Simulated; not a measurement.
The structure below was handed to an optimiser as a first guess. C3H10Ga2 (intended: SMILES [CH3][GaH][C@@H](C)[GaH2]), flat 2D drawing with 0.05 A of noise.

```xyz
15

C     -2.6768    -0.2276     0.0236
Ga    -1.1525     0.5764    -0.0629
C      0.5050    -0.5494    -0.0595
C      1.4583     1.3299    -0.0162
Ga     2.0920    -1.2583    -0.0269
H     -2.1897    -1.3304    -0.0622
H     -3.4021     0.6566     0.0419
H     -3.6691    -0.8622     0.0795
H     -1.3220     2.0697     0.0037
H     -0.1432    -1.3749    -0.0279
H      2.3722     0.6947    -0.0050
H      0.5456     1.8196     0.1385
H      2.0635     2.1766     0.0039
H      3.5244    -0.7624    -0.0516
H      1.9944    -2.9582     0.0210
```
Charge 0, spin multiplicity 1.

Q: Where does a relaxation with PBE/def2-TZVP, restricted take it?

A: After 45 energy evaluations the energy has fallen by 1156.6 kJ/mol and the intended bonds are there. The end point (C1): minimum.

Final geometry:
```xyz
15

C     -2.5821    -0.7196     0.1132
Ga    -1.0544     0.4986     0.4503
C      0.7121     0.2455    -0.4445
C      1.6468     1.4644    -0.3583
Ga     1.4868    -1.4634     0.1773
H     -2.3487    -1.4933    -0.6294
H     -3.4558    -0.1462    -0.2310
H     -2.8757    -1.2142     1.0521
H     -1.2007     1.7237     1.4525
H      0.4007     0.0184    -1.4838
H      1.9694     1.6485     0.6770
H      1.1662     2.3920    -0.7088
H      2.5624     1.3344    -0.9573
H      2.7768    -1.4529     1.0965
H      0.7962    -2.8357    -0.2060
```

Bonds are judged by distance (1.2 times the sum of covalent radii, 1.32 for bridging hydrogen, 1.5 where pieces are held stiffly; atoms across a flat four-ring of two O, N, S or halogen bridges, and doubly bridged s-block atoms, are not joined).
